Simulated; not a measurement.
All-electron atom: Sn III in [Kr] 4d10 5s2. All-electron calculation, scalar-relativistic Kohn-Sham, exchange-only B88, spin-polarised, spherical densities, point nucleus. Program: a radial shooting solver on a logarithmic mesh with Libxc functionals.

Local quantities along the radius. ELF = 1/(1 + alpha^2) is the electron localisation function; alpha = (tau - tau_W)/tau_unif compares the Pauli kinetic energy density with that of the uniform gas (summed over spins). tau is taken from the large components.

r (bohr)    ELF    alpha
0.001157  0.999  0.02300
0.001543  0.999  0.02321
0.002058  0.999  0.02409
0.002745  0.999  0.02590
0.003661  0.999  0.02902
0.004883  0.999  0.03426
0.006512  0.998  0.04314
0.008686  0.997  0.05898
0.01158   0.992  0.08947
0.01545   0.977   0.1542
0.02061   0.914   0.3061
0.02749   0.691   0.6684
0.03666   0.379    1.280
0.04889   0.340    1.395
0.06521   0.580   0.8517
0.08698   0.753   0.5731
0.1169    0.642   0.7472
0.156     0.335    1.409
0.208     0.457    1.090
0.2775    0.745   0.5854
0.3701    0.679   0.6870
0.4936    0.210    1.942
0.6583    0.478    1.046
0.878     0.765   0.5550
1.171     0.620   0.7827
1.562     0.339    1.395
2.083     0.291    1.560
2.779     0.470    1.061
3.706     0.620   0.7824
4.943     0.567   0.8738
6.592     0.248    1.742

On this mesh the ELF has minima near r = 0.042, 0.18, 0.49, 1.8 bohr, which separate the shells, and maxima near 0.087 (0.75), 0.32 (0.77), 0.88 (0.76), 4.3 (0.62).

Self-consistent cycle (total energy in hartree, residual of the potential): 1: -6169.702391, 8e+00; 2: -6173.483896, 4e+00; 3: -6174.558415, 5e-01; 4: -6174.571256, 4e-01; 5: -6174.588769, 9e-03; 6: -6174.589028, 5e-03; 7: -6174.589025, 4e-04; 8: -6174.589019, 2e-04; 9: -6174.589019, 6e-05; 10: -6174.589019, 2e-05; 11: -6174.589019, 2e-05; 12: -6174.589019, 6e-07; 13: -6174.589019, 5e-09.

Run time: the calculation behind this needed 0.23 s (wall time) on one thread (processor not recorded).
